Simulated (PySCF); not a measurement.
# Whose spectrum? (photoresist piece)

All values: TDDFT PBE/def2-SVP, gas phase, PySCF SCF with an in-house response code, fitting set def2-universal-JFIT, grid level 1 (kernel 0), vertical, one conformer each, geometries GFN2-xTB; core orbitals frozen in the response. The lowest 6 singlets were sought, and the brightest is taken among them. The runs took 5 to 20 CPU minutes each on shared server CPUs.

Some members have dark charge-transfer states, which this functional places too low. Spin-orbit coupling is left out, which matters for the heavier atoms here.

One system has its HOMO at -5.68 eV, its LUMO at -1.03 eV and these singlet states:

```json
{"state": "S1", "eV": "4.68", "f": "0.008"}
{"state": "S2", "eV": "4.78", "f": "0.004"}
{"state": "S3", "eV": "4.94", "f": "0.011"}
{"state": "S4", "eV": "5.00", "f": "0.011"}
{"state": "S5", "eV": "5.05", "f": "0.000"}
{"state": "S6", "eV": "5.09", "f": "0.004"}
```

Task: Which is it?
A. CC[C@@H](C[C@@H](C)c1cc[c]([Sn]([CH3])([CH3])[CH3])cc1)c1cc[c]([Sn]([CH3])([CH3])[CH3])cc1 (C24H38Sn2)
B. CC[C@H](C[C@@H](C[C@@H](C)c1cc[c]([Sn]([CH3])([CH3])[CH3])cc1)c1cc[c]([Sn]([CH3])([CH3])[CH3])cc1)c1cc[c]([Sn]([CH3])([CH3])[CH3])cc1 (C35H54Sn3)
C. CC[C@@H](C[C@H](C[C@@H](C[C@H](C)c1cc[c]([Sn]([CH3])([CH3])[CH3])cc1)c1cc[c]([Sn]([CH3])([CH3])[CH3])cc1)c1cc[c]([Sn]([CH3])([CH3])[CH3])cc1)c1cc[c]([Sn]([CH3])([CH3])[CH3])cc1 (C46H70Sn4)

Result: A.

Task: How do the candidates compare?

Result: 
```tsv
system	HOMO / eV	LUMO / eV	S1 / eV	f(S1)	brightest state sought / eV
CC[C@@H](C[C@@H](C)c1cc[c]([Sn]([CH3])([CH3])[CH3])cc1)c1cc[c]([Sn]([CH3])([CH3])[CH3])cc1	-5.68	-1.03	4.68	0.008	4.94
CC[C@@H](C[C@H](C[C@@H](C[C@H](C)c1cc[c]([Sn]([CH3])([CH3])[CH3])cc1)c1cc[c]([Sn]([CH3])([CH3])[CH3])cc1)c1cc[c]([Sn]([CH3])([CH3])[CH3])cc1)c1cc[c]([Sn]([CH3])([CH3])[CH3])cc1	-5.58	-1.13	4.48	0.004	4.59
CC[C@H](C[C@@H](C[C@@H](C)c1cc[c]([Sn]([CH3])([CH3])[CH3])cc1)c1cc[c]([Sn]([CH3])([CH3])[CH3])cc1)c1cc[c]([Sn]([CH3])([CH3])[CH3])cc1	-5.64	-1.11	4.56	0.009	4.73
```

Hardware used for the timed run behind this: 8 threads of Intel Xeon Platinum 8259CL. The host was shared with other jobs.
